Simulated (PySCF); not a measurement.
# How the electrostatic solvation energy scales with the dielectric constant

System: ammonia (H3N), singlet, at a GFN2-xTB geometry. Level: PySCF with B3LYP/aug-cc-pVDZ. Sums are taken with unrounded values, so a last digit can differ.

IEF-PCM at a fixed geometry gives E(solvent) - E(gas) = -4.35 kcal/mol in acetonitrile (ε = 35.688). Other solvents: chloroform (ε = 4.7113), toluene (ε = 2.3741).

### Question
Estimate the other solvents by scaling with f(ε) = (ε - 1)/(2ε + 1) (Onsager, for a dipole).

### Answer
f = 0.4793 for acetonitrile; each estimate is -4.35 × f(ε)/0.4793.
| solvent | f(ε) | estimate (kcal/mol) | IEF-PCM run (kcal/mol) |
|---|---|---|---|
| chloroform | 0.3561 | -3.23 | -3.10 |
| toluene | 0.2390 | -2.17 | -2.01 |
The scaling leaves out higher multipoles, the cavity's shape and the solute's polarisation. Cavity and dispersion terms are in neither column.
